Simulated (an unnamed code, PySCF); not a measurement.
C4H4F2O2, SMILES C=C1OC(C(F)F)O1. Atoms are numbered in the order given.

```xyz
12

C      2.9599     0.4124     0.0000
C      1.6938     0.0197     0.0000
O      0.8087    -0.2601    -1.0189
C     -0.1360    -0.5668     0.0000
C     -1.3372     0.3645     0.0000
F     -2.0805     0.1026    -1.0995
F     -2.0805     0.1026     1.0995
O      0.8087    -0.2601     1.0189
H      3.4743     0.5717     0.9464
H      3.4743     0.5717    -0.9464
H     -0.4636    -1.6221     0.0000
H     -1.0355     1.4258     0.0000
```

Geometry optimised at B3LYP-D3(BJ)/def2-SVP. This is a generated structure with no PubChem entry under its InChIKey; it may be hypothetical. One conformer was computed; it need not be the lowest.

Two levels are set side by side: PBE-D3(BJ)/def2-SVP (unnamed code) and B3LYP-D3(BJ)/def2-SVP (unnamed code). Each level has its own optimised geometry; the coordinates shown are those of the second. Frequencies come from the Hessian of PySCF at each geometry. Differences are taken from unrounded values.

```csv
quantity,B3LYP-D3(BJ),PBE-D3(BJ),PBE-D3(BJ) minus B3LYP-D3(BJ)
mean bond length (Å),1.295,1.303,0.008
bond C1–C2 (Å),1.326,1.335,0.010
bond C2–O3 (Å),1.378,1.386,0.007
bond C2–O8 (Å),1.378,1.386,0.007
bond O3–C4 (Å),1.423,1.430,0.007
bond C4–C5 (Å),1.520,1.526,0.006
bond C4–O8 (Å),1.423,1.430,0.007
bond C5–F6 (Å),1.353,1.361,0.008
bond C5–F7 (Å),1.353,1.361,0.008
bond C1–H9 (Å),1.089,1.096,0.007
bond C1–H10 (Å),1.089,1.096,0.007
bond C4–H11 (Å),1.105,1.115,0.010
bond C5–H12 (Å),1.103,1.114,0.010
highest harmonic wavenumber (cm⁻¹),3298,3243,-55
mean harmonic wavenumber (cm⁻¹),1183,1145,-38
zero-point energy (kcal/mol),50.74,49.10,-1.63
```

Exact exchange shortens and stiffens bonds; PBE has none. Differences between two approximate levels are no errors against the true value.
